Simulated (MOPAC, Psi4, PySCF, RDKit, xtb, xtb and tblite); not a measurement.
Two geometries of SMILES [SiH3][SiH2][SiH2]c1cccs1 (C4H10SSi3), relaxed at GFN2-xTB with one dihedral held; other torsions can differ between them too.

Structure A

```
18

Si     2.0379     1.4132    -0.7802
Si     2.4370    -0.4899     0.4746
Si     0.5418    -1.6139     1.2133
C      0.7765    -3.4701     1.0875
C      0.9676    -4.3917     2.0741
C      1.1756    -5.7043     1.5992
C      1.1482    -5.7728     0.2442
S      0.8668    -4.2347    -0.4689
H      3.2526     2.1182    -1.1946
H      1.2948     1.1152    -2.0069
H      1.2340     2.3835    -0.0313
H      3.2721    -0.1471     1.6398
H      3.2906    -1.4214    -0.2836
H      0.1882    -1.3792     2.6193
H     -0.6495    -1.2882     0.4156
H      0.9540    -4.1323     3.1182
H      1.3367    -6.5556     2.2369
H      1.2723    -6.6308    -0.3865
```

Structure B

```
18

Si     2.0486     1.3484    -0.8227
Si     2.4301    -0.5974     0.3800
Si     0.5113    -1.5673     1.2649
C     -0.9465    -0.4939     0.7703
C     -1.8898    -0.7035    -0.1907
C     -2.7911     0.3705    -0.3539
C     -2.5213     1.4016     0.4856
S     -1.1656     1.0719     1.4889
H      3.1240     1.6955    -1.7548
H      0.8275     1.2284    -1.6266
H      1.8655     2.5064     0.0544
H      3.3906    -0.3539     1.4694
H      3.1230    -1.5952    -0.4538
H      0.1814    -2.9057     0.7572
H      0.4837    -1.6620     2.7303
H     -1.9378    -1.6123    -0.7648
H     -3.6005     0.3736    -1.0626
H     -3.0352     2.3370     0.5859
```

Task: Which is lower in energy at the level PBE0-D3(BJ)/def2-SVP // GFN2-xTB in Psi4, and by how much?

Result: B is lower, by 3.61 kJ/mol (dihedral Si1–Si2–Si3–C4: 140° in A, 0° in B).

E(B) − E(A) in kJ/mol at the other levels, on the same two geometries: GFN2-xTB (xtb and tblite) -4.95; MMFF94 // GFN2-xTB (RDKit) 1.94; PBE0/def2-SVP // GFN2-xTB (Psi4) 0.92; PBE/def2-SVP // GFN2-xTB (Psi4) 1.65; PBE-D3(BJ)/def2-SVP // GFN2-xTB (Psi4) -2.72; UFF // GFN2-xTB (RDKit) -0.87; AM1, restricted, heats of formation // GFN2-xTB (MOPAC) 1.86; PM3, restricted, heats of formation // GFN2-xTB (MOPAC) 6.21; GFN1-xTB // GFN2-xTB (xtb) -3.38; restricted B3LYP/6-31G*, spherical d, density fitting // GFN2-xTB (PySCF) 5.75; restricted Hartree-Fock/6-31G*, spherical d, density fitting // GFN2-xTB (PySCF) 5.42; restricted LDA (SVWN5)/6-31G*, spherical d, density fitting // GFN2-xTB (PySCF) -0.05; restricted B3LYP/6-311+G**, spherical d, density fitting // GFN2-xTB (PySCF) 4.86.
